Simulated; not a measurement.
A set of 12 reactions (group exchange), with CCSD(T)/CBS values in kJ/mol:

| reaction | ΔE |
| --- | --- |
| `CSBO[SiH3]` + `C/C=C(\F)[SiH3]` → `[SiH3]BO[SiH3]` + `C/C=C(\F)SC` | 131.6 |
| `O[SiH2][SnH2][SiH3]` + `CCSC` → `CCS[SiH3]` + `[CH3][SnH2][SiH2]O` | -52.9 |
| `CC(=S)[SeH]` + `[Cl][GeH]([Cl])[Cl]` → `[Cl][Ge]([Cl])([Cl])[SeH]` + `CC=S` | -72.5 |
| `CO[Si](C)(F)[SeH]` + `C=CF` → `C=C(F)[SeH]` + `CO[SiH](C)F` | 110.7 |
| `B[SiH2][SiH2]CF` + Cl₂ → `B[SiH2][SiH2]Cl` + `FCCl` | -210.2 |
| `C[SiH](F)C=N` + `CS[SiH](O)O` → `C[SiH](F)S[SiH](O)O` + `CC=N` | -124.7 |
| `C=CBC[SiH3]` + `C=C` → `C=CBC=C` + `C[SiH3]` | -10.6 |
| `O[SiH2][SnH2][SiH3]` + SiH₄ → `[SiH3][SnH2][SiH3]` + `O[SiH3]` | -8.6 |
| `[SiH3]P` + `O=CNCF` → `O=CNC(F)[SiH3]` + PH₃ | 45.7 |
| `FC([SiH3])[SiH2][SiH3]` + `CC1C=CS1` → `[SiH3]C1C=CS1` + `CC(F)[SiH2][SiH3]` | -21.2 |
| `CB1O[SiH]1[GeH3]` + `NCS` → `S[CH2][GeH3]` + `CB1O[SiH]1N` | -111.0 |
| `C[SiH2]B(O)O` + `CC(O)O` → `C[SiH2]C(O)O` + `CB(O)O` | -20.6 |

Calculated with an electronic-structure code (gas phase, PBE0-D4/def2-TZVP geometries, no zero-point term in ΔE). CCSD(T)/CBS is the MP2 limit (def2-TZVPP, def2-QZVPP) plus CCSD(T) − MP2 in def2-TZVPP, frozen cores. This one scheme is used for every species. Double bonds are as drawn, so ΔE can hold a change between cis and trans. Functionals use def2-TZVPP. B3LYP here is the variant with VWN-RPA as its local correlation; programs differ in this. Elements past krypton have def2 core potentials. For Ge, Se, Sn outer-core shells are correlated without core-valence functions, which leaves a few kJ/mol of doubt a bond. Scalar relativity is left out up to krypton. One conformer a species, not always the lowest. Close contacts that the SMILES don't draw, and that count in the energies: F···B 1.84 Å in `B[SiH2][SiH2]CF`; Cl···B 2.28 Å in `B[SiH2][SiH2]Cl`.

**Question.** Give the mean, mean absolute and largest difference (level minus CCSD(T)/CBS, kJ/mol) for: PBE-D4, r2SCAN-D4, PBE0-D4, B3LYP-D4, B2PLYP, r2SCAN, PBE0, B3LYP, HF/def2-TZVPP, SCS-MP2/def2-TZVPP, CCSD(T)/def2-TZVPP, HF/def2-QZVPP, SCS-MP2/def2-QZVPP, HF/CBS(def2). (An estimate is asked.)

**Answer.** The calculation gave: 
```tsv
level	mean	mean absolute	largest
PBE-D4	3.4	6.9	22.9
r2SCAN-D4	0.7	3.6	9.2
PBE0-D4	1.6	4.8	15.5
B3LYP-D4	0.9	3.8	8.6
B2PLYP	-1.2	2.4	-8.6
r2SCAN	0.5	4.0	9.4
PBE0	1.2	5.6	16.2
B3LYP	0.2	5.2	-11.7
HF/def2-TZVPP	-3.6	5.4	-17.4
SCS-MP2/def2-TZVPP	-3.0	3.7	-11.3
CCSD(T)/def2-TZVPP	-0.6	1.4	-6.1
HF/def2-QZVPP	-3.4	5.3	-15.2
SCS-MP2/def2-QZVPP	-2.6	3.5	-9.5
HF/CBS(def2)	-3.4	5.3	-14.9
```

The largest T1 diagnostic in the set is 0.016, for `CC=S` (customary mark 0.02).

CCSD(T)/CBS is a level of theory with its own doubt, and the functionals carry their triple-zeta basis error, so these figures describe this set and don't rank the functionals.

Wall times of runs on species here (2 to 14 atoms): PBE-D4/def2-TZVPP single point (47 runs), 0.6 to 10 s each on 2 to 4 threads, plus one NVIDIA H100 GPU for 4 of the runs; B3LYP-D4/def2-TZVPP single point (47 runs), 0.65 to 12 s each on 2 to 4 threads, plus one NVIDIA H100 GPU for 4 of the runs; r2SCAN-D4/def2-TZVPP single point (47 runs), 1.1 to 9.5 s each on 2 to 4 threads, plus one NVIDIA H100 GPU for 4 of the runs; MP2/def2-QZVPP single point (38 runs), 3.4 to 58 s each on 2 to 4 threads, plus one NVIDIA H100 GPU for 4 of the runs; PBE0-D4/def2-TZVP relaxation (46 runs), 2 s to 2.2 min each on 2 to 4 threads, plus one NVIDIA H100 GPU for 4 of the runs; PBE0-D4/def2-TZVP vibrational analysis (28 runs), 4.2 s to 6.6 min each on 2 to 4 threads. They ran on various AMD EPYC, Arm Neoverse and Intel Xeon processors (where recorded). Some hosts and some GPUs were shared with other jobs. The program was a development build.
